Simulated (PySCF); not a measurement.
A series of related molecules.

All values: PBE0/pcSseg-1 (PySCF) at GFN2-xTB geometries, gas phase, one conformer each.

**Question.** Rank by dipole moment, highest first.
A. `[F:1][C@@H:2]([Cl:3])[C@@H:4]([Cl:5])[C@@H:6]1[CH2:7][SiH2:8]1` with F1–C2–C4–Cl5 168°, C2–C4–C6–C7 159°
B. `[CH2:1]=[CH:2][C@@H:3]([Cl:4])[C@@H:5]([Cl:6])[C@@H:7]1[CH2:8][SiH2:9]1` with C1–C2–C3–Cl4 120°, C2–C3–C5–Cl6 173°, C3–C5–C7–C8 169°
C. `[CH3:1][C@@H:2]([Cl:3])[C@H:4]([Cl:5])[C@H:6]1[CH2:7][SiH2:8]1` with C1–C2–C4–Cl5 69°, C2–C4–C6–C7 -163°
D. `[F:1][CH:2]([F:3])[C@@H:4]([Cl:5])[C@@H:6]([Cl:7])[C@H:8]1[CH2:9][SiH2:10]1` with F1–C2–C4–Cl5 -176°, C2–C4–C6–Cl7 174°, C4–C6–C8–C9 91°
E. `[Cl:1][CH2:2][C@@H:3]([Cl:4])[C@H:5]([Cl:6])[C@H:7]1[CH2:8][SiH2:9]1` with Cl1–C2–C3–Cl4 170°, C2–C3–C5–Cl6 -59°, C3–C5–C7–C8 -163°
F. `[CH3:1][C:2](=[S:3])[C@@H:4]([Cl:5])[C@H:6]([Cl:7])[C@@H:8]1[CH2:9][SiH2:10]1` with C1–C2–C4–Cl5 -24°, C2–C4–C6–Cl7 -65°, C4–C6–C8–C9 -80°

**Answer.** B (3.54 D), D (2.74 D), E (2.34 D), A (2.15 D), F (1.77 D), C (1.13 D).

All values together:

| SMILES | change | formula | μ (D) | HOMO (eV) | LUMO (eV) | lowest IAO charge (e) | highest IAO charge (e) | lowest Hirshfeld charge (e) | highest Hirshfeld charge (e) |
| --- | --- | --- | --- | --- | --- | --- | --- | --- | --- |
| ClC[C@@H](Cl)[C@@H]1C[SiH2]1 | parent | C4H8Cl2Si | 1.20 | -7.05 | -0.12 | -0.524 (C) | +0.646 (Si) | -0.169 (C) | +0.305 (Si) |
| C#C[C@@H](Cl)[C@H](Cl)[C@@H]1C[SiH2]1 | H on C replaced by ethynyl | C6H8Cl2Si | 1.14 | -7.11 | -0.52 | -0.514 (C) | +0.635 (Si) | -0.170 (C) | +0.306 (Si) |
| C[C@@H](Cl)[C@H](Cl)[C@H]1C[SiH2]1 | H on C replaced by CH3 | C5H10Cl2Si | 1.13 | -7.02 | -0.09 | -0.523 (C) | +0.645 (Si) | -0.169 (C) | +0.304 (Si) |
| F[C@@H](Cl)[C@@H](Cl)[C@@H]1C[SiH2]1 | H on C replaced by F | C4H7Cl2FSi | 2.15 | -7.29 | -0.21 | -0.520 (C) | +0.646 (Si) | -0.166 (C) | +0.316 (Si) |
| ClC(Cl)[C@@H](Cl)[C@H](Cl)[C@@H]1C[SiH2]1 | H on C replaced by CHCl2 | C5H8Cl4Si | 2.98 | -7.40 | -0.22 | -0.527 (C) | +0.646 (Si) | -0.165 (C) | +0.317 (Si) |
| FC(F)[C@@H](Cl)[C@@H](Cl)[C@H]1C[SiH2]1 | H on C replaced by CHF2 | C5H8Cl2F2Si | 2.74 | -7.35 | -0.18 | -0.529 (C) | +0.649 (Si) | -0.168 (C) | +0.316 (Si) |
| FC[C@@H](Cl)[C@H](Cl)[C@@H]1C[SiH2]1 | H on C replaced by CH2F | C5H9Cl2FSi | 2.00 | -7.24 | -0.02 | -0.527 (C) | +0.642 (Si) | -0.166 (C) | +0.313 (Si) |
| CC(=S)[C@@H](Cl)[C@H](Cl)[C@@H]1C[SiH2]1 | H on C replaced by C(S)CH3 | C6H10Cl2SSi | 1.77 | -6.74 | -2.43 | -0.526 (C) | +0.645 (Si) | -0.163 (C) | +0.317 (Si) |
| [SiH3]C[C@@H](Cl)[C@H](Cl)[C@@H]1C[SiH2]1 | H on C replaced by CH2SiH3 | C5H12Cl2Si2 | 2.60 | -7.15 | 0.05 | -0.540 (C) | +0.639 (Si) | -0.170 (C) | +0.317 (Si) |
| ClC[C@@H](Cl)[C@H](Cl)[C@H]1C[SiH2]1 | H on C replaced by CH2Cl | C5H9Cl3Si | 2.34 | -7.35 | -0.33 | -0.515 (C) | +0.620 (Si) | -0.163 (C) | +0.314 (Si) |
| OC[C@@H](Cl)[C@H](Cl)[C@H]1C[SiH2]1 | H on C replaced by CH2OH | C5H10Cl2OSi | 2.81 | -7.35 | -0.32 | -0.547 (O) | +0.621 (Si) | -0.232 (O) | +0.313 (Si) |
| C=C[C@@H](Cl)[C@@H](Cl)[C@@H]1C[SiH2]1 | H on C replaced by vinyl | C6H10Cl2Si | 3.54 | -7.23 | -0.61 | -0.514 (C) | +0.622 (Si) | -0.165 (C) | +0.314 (Si) |

Conformers: `[Cl:1][CH2:2][C@@H:3]([Cl:4])[C@@H:5]1[CH2:6][SiH2:7]1` with Cl1–C2–C3–Cl4 174°, C2–C3–C5–C6 168°; `[CH:1]#[C:2][C@@H:3]([Cl:4])[C@H:5]([Cl:6])[C@@H:7]1[CH2:8][SiH2:9]1` with C2–C3–C5–Cl6 67°, C3–C5–C7–C8 -93°; `[CH3:1][C@@H:2]([Cl:3])[C@H:4]([Cl:5])[C@H:6]1[CH2:7][SiH2:8]1` with C1–C2–C4–Cl5 69°, C2–C4–C6–C7 -163°; `[F:1][C@@H:2]([Cl:3])[C@@H:4]([Cl:5])[C@@H:6]1[CH2:7][SiH2:8]1` with F1–C2–C4–Cl5 168°, C2–C4–C6–C7 159°; `[Cl:1][CH:2]([Cl:3])[C@@H:4]([Cl:5])[C@H:6]([Cl:7])[C@@H:8]1[CH2:9][SiH2:10]1` with Cl1–C2–C4–Cl5 59°, C2–C4–C6–Cl7 -60°, C4–C6–C8–C9 -82°; `[F:1][CH:2]([F:3])[C@@H:4]([Cl:5])[C@@H:6]([Cl:7])[C@H:8]1[CH2:9][SiH2:10]1` with F1–C2–C4–Cl5 -176°, C2–C4–C6–Cl7 174°, C4–C6–C8–C9 91°; `[F:1][CH2:2][C@@H:3]([Cl:4])[C@H:5]([Cl:6])[C@@H:7]1[CH2:8][SiH2:9]1` with F1–C2–C3–Cl4 170°, C2–C3–C5–Cl6 -64°, C3–C5–C7–C8 -82°; `[CH3:1][C:2](=[S:3])[C@@H:4]([Cl:5])[C@H:6]([Cl:7])[C@@H:8]1[CH2:9][SiH2:10]1` with C1–C2–C4–Cl5 -24°, C2–C4–C6–Cl7 -65°, C4–C6–C8–C9 -80°; `[SiH3:1][CH2:2][C@@H:3]([Cl:4])[C@H:5]([Cl:6])[C@@H:7]1[CH2:8][SiH2:9]1` with Si1–C2–C3–Cl4 175°, C2–C3–C5–Cl6 -59°, C3–C5–C7–C8 -85°; `[Cl:1][CH2:2][C@@H:3]([Cl:4])[C@H:5]([Cl:6])[C@H:7]1[CH2:8][SiH2:9]1` with Cl1–C2–C3–Cl4 170°, C2–C3–C5–Cl6 -59°, C3–C5–C7–C8 -163°; `[OH:1][CH2:2][C@@H:3]([Cl:4])[C@H:5]([Cl:6])[C@H:7]1[CH2:8][SiH2:9]1` with H–O1–C2–C3 -59°, O1–C2–C3–Cl4 65°, C2–C3–C5–Cl6 -55°, C3–C5–C7–C8 -160°; `[CH2:1]=[CH:2][C@@H:3]([Cl:4])[C@@H:5]([Cl:6])[C@@H:7]1[CH2:8][SiH2:9]1` with C1–C2–C3–Cl4 120°, C2–C3–C5–Cl6 173°, C3–C5–C7–C8 169°.

**Question.** Give the shifts from the parent, `ClC[C@@H](Cl)[C@@H]1C[SiH2]1`.

**Answer.** 
```json
{"SMILES": "C#C[C@@H](Cl)[C@H](Cl)[C@@H]1C[SiH2]1", "change in μ (D)": "-0.06", "change in HOMO (eV)": "-0.06", "change in LUMO (eV)": "-0.40"}
{"SMILES": "C[C@@H](Cl)[C@H](Cl)[C@H]1C[SiH2]1", "change in μ (D)": "-0.07", "change in HOMO (eV)": "+0.03", "change in LUMO (eV)": "+0.03"}
{"SMILES": "F[C@@H](Cl)[C@@H](Cl)[C@@H]1C[SiH2]1", "change in μ (D)": "+0.95", "change in HOMO (eV)": "-0.24", "change in LUMO (eV)": "-0.09"}
{"SMILES": "ClC(Cl)[C@@H](Cl)[C@H](Cl)[C@@H]1C[SiH2]1", "change in μ (D)": "+1.78", "change in HOMO (eV)": "-0.35", "change in LUMO (eV)": "-0.10"}
{"SMILES": "FC(F)[C@@H](Cl)[C@@H](Cl)[C@H]1C[SiH2]1", "change in μ (D)": "+1.54", "change in HOMO (eV)": "-0.30", "change in LUMO (eV)": "-0.06"}
{"SMILES": "FC[C@@H](Cl)[C@H](Cl)[C@@H]1C[SiH2]1", "change in μ (D)": "+0.80", "change in HOMO (eV)": "-0.19", "change in LUMO (eV)": "+0.10"}
{"SMILES": "CC(=S)[C@@H](Cl)[C@H](Cl)[C@@H]1C[SiH2]1", "change in μ (D)": "+0.57", "change in HOMO (eV)": "+0.31", "change in LUMO (eV)": "-2.31"}
{"SMILES": "[SiH3]C[C@@H](Cl)[C@H](Cl)[C@@H]1C[SiH2]1", "change in μ (D)": "+1.40", "change in HOMO (eV)": "-0.10", "change in LUMO (eV)": "+0.17"}
{"SMILES": "ClC[C@@H](Cl)[C@H](Cl)[C@H]1C[SiH2]1", "change in μ (D)": "+1.14", "change in HOMO (eV)": "-0.30", "change in LUMO (eV)": "-0.21"}
{"SMILES": "OC[C@@H](Cl)[C@H](Cl)[C@H]1C[SiH2]1", "change in μ (D)": "+1.61", "change in HOMO (eV)": "-0.30", "change in LUMO (eV)": "-0.20"}
{"SMILES": "C=C[C@@H](Cl)[C@@H](Cl)[C@@H]1C[SiH2]1", "change in μ (D)": "+2.34", "change in HOMO (eV)": "-0.18", "change in LUMO (eV)": "-0.49"}
```

Cost: 12 timed runs behind this (PBE0/pcSseg-1 NMR shielding; inputs of 15 to 21 atoms) needed 62 s to 2.2 min of wall time each (median 93 s), on one thread of Arm Neoverse N1. The hosts were shared, so the times are rough.
